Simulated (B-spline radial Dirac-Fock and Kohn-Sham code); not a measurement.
## The Th-like isoelectronic sequence (90 electrons), Z = 90 to 100

Calculated with a B-spline atomic structure program, using relaxed Dirac-Fock hole states (ΔSCF) with Breit and QED corrections and a finite nucleus. Binding energies in eV, tabulated ground configurations. Correlation and solid-state effects are left out.

```tsv
ion	configuration	4p3/2	4d3/2	4f7/2	5d5/2	outermost level	NIST ionisation energy
Th	[Rn] 6d2 7s2	982.3	727.5	344.2	96.13	5.18 (6d)	6.3067
Pa⁺	[Rn] 5f2 7s2	?	?	?	?	?	?
U²⁺	[Rn] 5f4	1065.9	799.9	395.0	113.6	16.23 (5f)	19.8 ± 0.3
Np³⁺	[Rn] 5f4	1122.5	850.7	434.8	134.4	31.13 (5f)	33.8 ± 0.4
Pu⁴⁺	[Rn] 5f4	1181.9	904.3	477.2	157.2	48.11 (5f)	49 ± 1.9
Am⁵⁺	[Rn] 5f4	1243.8	960.4	521.9	181.7	66.84 (5f)	67.9 ± 2
Cm⁶⁺	[Rn] 5f4	1308.1	1018.8	568.7	207.8	87.18 (5f)	–
Bk⁷⁺	[Rn] 5f4	1374.6	1079.5	617.6	235.2	109.0 (5f)	–
Cf⁸⁺	[Rn] 5f4	1443.3	1142.3	668.4	264.1	131.1 (6p3/2)	–
Es⁹⁺	[Rn] 5f4	1514.2	1207.3	721.2	294.3	150.7 (6p3/2)	–
Fm¹⁰⁺	[Rn] 5f4	1587.2	1274.3	775.8	325.8	171.2 (6p3/2)	–
```

Q: Fill in the row of Pa⁺.

A: 4p3/2 1025.2, 4d3/2 764.8, 4f7/2 370.8, 5d5/2 106.2, outermost 11.00 (7s), NIST – eV.

NIST's values are for the lowest levels; a dash marks a value that is missing or belongs to another shell. Their kind here: measured, semi-empirical, theoretical. Where a p, d or f shell is open in either ion the computed value averages over both j values and all terms, while the table refers to the lowest levels; that difference holds spin-orbit splitting (largest in heavy or highly charged ions), term energies where several electrons share open shells, and correlation, and it can reach 10 % or more.
